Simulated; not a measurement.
The numbers below are computed, except where a source is named.
Neutral cerium, 58 electrons, occupied as [Kr] 4d10 4f1 5s2 5p5.75 5d1 6s2 6p0.25 (fractional occupations, a model configuration). Code: a radial shooting solver on a logarithmic mesh with Libxc functionals. Model: scalar-relativistic Kohn-Sham, PBEsol, spin-unpolarised, spherical densities, finite nucleus; Fermi nuclear charge, rms radius 4.8771 fm.

Local quantities along the radius. ELF = 1/(1 + alpha^2) is the electron localisation function; alpha = (tau - tau_W)/tau_unif compares the Pauli kinetic energy density with that of the uniform gas. tau is taken from the large components.

```
   r/bohr * ELF (the largest magnitude, 0.999, reaches the edge; | marks zero)
 0.001197 |                                                      *
 0.001635 |                                                      *
 0.002251 |                                                      *
 0.003076 |                                                      *
 0.004236 |                                                      *
 0.005833 |                                                      *
 0.007969 |                                                      *
  0.01097 |                                                     *
  0.01499 |                                                   *
  0.02065 |                                           *
  0.02821 |                        *
  0.03884 |                 *
  0.05349 |                              *
  0.07308 |                                        *
   0.1006 |                                *
   0.1375 |                 *
   0.1893 |                                *
   0.2607 |                                        *
   0.3562 |                *
   0.4906 |                      *
   0.6702 |                                         *
   0.9229 |                       *
    1.271 |                   *
    1.736 |                                     *
    2.391 |                 *
    3.267 |         *
    4.499 |                                 *
    6.146 |                              *
    8.464 |   *
    11.66 *
    15.92 *
```

On this mesh the ELF has minima near r = 0.039, 0.14, 0.42, 1.1, 2.8 bohr, which separate the shells, and maxima near 0.073 (0.75), 0.26 (0.75), 0.67 (0.76), 1.7 (0.69), 5.3 (0.68).

Timing: the run behind this needed 0.2 s of wall time on one thread (processor not recorded).
